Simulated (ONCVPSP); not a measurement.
neptunium: excitation energies, all-electron against ONCV

neptunium, optimised norm-conserving Vanderbilt (ONCV), made with ONCVPSP 4.0.1 (LDA (Perdew-Zunger), scalar-relativistic). Core [Xe] 4f14 5d10, reference 5f4 6s2 6p6 6d1 7s2. Waves: 6s+7s: rc 2.70 bohr, ncon 4, nbas 7, qcut 4.2 1/bohr, 2 projectors; 6p: rc 2.90 bohr, ncon 4, nbas 7, qcut 4 1/bohr, 2 projectors, debl 3.4 Ha; 6d: rc 2.90 bohr, ncon 4, nbas 8, qcut 3 1/bohr, 2 projectors, debl 1.2 Ha; 5f: rc 1.85 bohr, ncon 3, nbas 8, qcut 8.5 1/bohr, 3 projectors, debl 1.5 Ha. Local part: polynomial inside 1.80 bohr (lpopt 5, dvloc0 2 Ha). Core correction: none.

Energies are relative to the spin-unpolarised reference configuration 5f4 6s2 6p6 6d1 7s2; without spin polarisation the order of configurations can differ from experiment. Not all tests gave a result: 1 of 4 tests not solved or not reliable.

```
valence configuration  charge  ΔE all-electron (eV)  error AE − PS (meV)
  5f4 6s2 6p6 6d1 7s1      +1                 7.048                 -4.6
  5f4 6s2 6p6 6d1 7s0      +2                19.605                  -14
  5f5 6s2 6p6 6d0 7s2       0                -0.960                 +7.9
```

Levels in the configuration 5f4 6s2 6p6 6d1 7s1:

| level | all-electron (eV) | pseudo (eV) |
| --- | --- | --- |
| 5f | -10.628 | -10.644 |
| 6s | -56.433 | -56.453 |
| 6p | -30.360 | -30.360 |
| 6d | -8.131 | -8.128 |
| 7s | -9.733 | -9.734 |

Time and hardware: the ONCVPSP run behind this needed 7.8 s on one thread (processor not recorded).
